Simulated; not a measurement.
Species: neutral livermorium. Configuration: [Rn] 5f14 6d10 7s2 7p4 (a chosen configuration; the ground configuration is not known).

Calculated with a radial shooting solver on a logarithmic mesh with Libxc functionals: scalar-relativistic Kohn-Sham, BLYP, spin-polarised, spherical densities, finite nucleus; open shells are filled with parallel spins first (spin-orbit coupling, left out, can overturn this in heavy ions); Fermi nuclear charge, rms radius 6.12 fm (estimated from 0.836 A^(1/3) + 0.57 fm).

Energy parts (eV):
| part | energy |
|---|---|
| total | -1405385.76 |
| kinetic | 1924376.03 |
| electron-nucleus | -3802539.35 |
| Hartree | 492714.04 |
| exchange-correlation | -19936.47 |

Orbitals (lengths in bohr, moments of r in powers of bohr; <r^-3> diverges for s and p1/2; r(max) is where P^2 peaks):
orbital  occ.  eigenvalue (eV)      <r^4>   <1/r>    r(max)  <r^-3>
1s up       1        -212010.9  4.917e-08   206.4  0.004747       -
1s down     1        -212010.9  4.917e-08   206.4  0.004747       -
2s up       1        -43966.67  5.822e-06   48.67   0.03186       -
2s down     1        -43966.66  5.822e-06   48.67   0.03186       -
2p up       3        -32118.55  7.697e-06   32.97   0.03032  138300
2p down     3        -32118.54  7.697e-06   32.97   0.03032  138300
3s up       1        -11895.30  0.0002096   17.13   0.09303       -
3s down     1        -11895.29  0.0002096   17.13   0.09303       -
3p up       3        -8751.321  0.0003325   12.93    0.1030   37000
3p down     3        -8751.310  0.0003325   12.93    0.1030   37000
3d up       5        -6985.949  0.0002725   11.54   0.08572    3063
3d down     5        -6985.939  0.0002725   11.54   0.08572    3063
4s up       1        -3467.469   0.003890   7.455    0.2066       -
4s down     1        -3467.454   0.003890   7.455    0.2066       -
4p up       3        -2452.112   0.006665   5.903    0.2347   10910
4p down     3        -2452.097   0.006665   5.903    0.2347   10910
4d up       5        -1781.795   0.008141   5.255    0.2379   856.1
4d down     5        -1781.780   0.008141   5.255    0.2379   856.1
4f up       7        -1178.611   0.007225   4.881    0.1997   200.9
4f down     7        -1178.597   0.007225   4.881    0.1997   200.9
5s up       1        -938.5908    0.05460   3.546    0.4099       -
5s down     1        -938.5629    0.05460   3.546    0.4099       -
5p up       3        -597.2927     0.1038   2.844    0.4750    3208
5p down     3        -597.2673     0.1037   2.844    0.4750    3208
5d up       5        -349.5615     0.1735   2.435    0.5211   225.3
5d down     5        -349.5303     0.1735   2.436    0.5211   225.3
5f up       7        -125.4752     0.3603   2.020    0.5659   40.60
5f down     7        -125.4326     0.3602   2.020    0.5659   40.61
6s up       1        -190.7723     0.8582   1.650    0.7996       -
6s down     1        -190.7015     0.8582   1.650    0.7996       -
6p up       3         -94.1223      2.159   1.264    0.9733   709.0
6p down     3         -94.0577      2.152   1.264    0.9735   709.1
6d up       5         -26.1951      8.144  0.9199     1.215   33.28
6d down     5         -25.9891      7.911  0.9241     1.214   33.61
7s up       1         -21.5362      27.74  0.6569     1.742       -
7s down     1         -20.9259      27.08  0.6627     1.733       -
7p up       3          -5.4144      183.7  0.4146     2.502   64.91
7p down     1          -4.5871      212.3  0.4085     2.498   63.39

The highest occupied level is 7p down at -4.587 eV. The electron density at the nucleus is 5.919e+07 e/bohr^3 (large components only). The density falls to 0.001 e/bohr^3 at r = 4.92 bohr. Summed over all electrons, <r^2> = 97.29 bohr^2, which gives a Langevin (diamagnetic) susceptibility term of -77.1 x 10^-6 cm^3/mol.

The run behind this needed 0.4 s (wall time) on one thread (processor not recorded).
